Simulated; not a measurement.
Results of a calculation; reference values are marked as such.
The ruthenium ion Ru4+, configuration [Kr] 4d4 (the NIST ground configuration). Level of theory: scalar-relativistic Kohn-Sham, PBE, spin-polarised, spherical densities, point nucleus; open shells are filled with parallel spins first (spin-orbit coupling, left out, can overturn this in heavy ions) (a radial shooting solver on a logarithmic mesh with Libxc functionals).

Normalised radial functions P(r) = r R(r), r in bohr:

```
   r/bohr * 4p up, o 4d up, + 4d down (the largest magnitude, 1.06, reaches the edge; | marks zero, & curves that meet)
 0.003283                             &
 0.004274                             &
 0.005566                             &
 0.007247                             &*
 0.009437                             &*
  0.01229                             &*
    0.016                             & *
  0.02083                             &  *
  0.02713                             &   *
  0.03533                             |&    *
    0.046                             |&      *
   0.0599                             | &      *
  0.07799                             |  &      *
   0.1016                             |    &  *
   0.1322                             |  *   &
   0.1722                         *   |         &
   0.2242                  *          |           &
    0.292              *              |          &
   0.3802                  *          |      &
    0.495                            &|*
   0.6446                  &          |               *
   0.8394         o+                  |                         *
    1.093     o+                      |                          *
    1.423       &                     |                   *
    1.853             &               |         *
    2.413                    +o       |  *
    3.142                         +o  |*
    4.091                            &*
```

4p up: eigenvalue -97.847 eV, 2 radial nodes at r = 0.151, 0.488 bohr, <r> = 1.10 bohr, 90 % of the charge inside 1.61 bohr. 4d up: eigenvalue -53.347 eV, 1 radial node at r = 0.481 bohr, <r> = 1.36 bohr, 90 % of the charge inside 2.08 bohr. 4d down (empty): eigenvalue -49.678 eV, 1 radial node at r = 0.480 bohr, <r> = 1.38 bohr, 90 % of the charge inside 2.11 bohr.

Run time: the calculation behind this needed 0.26 s of wall time on one thread (processor not recorded).
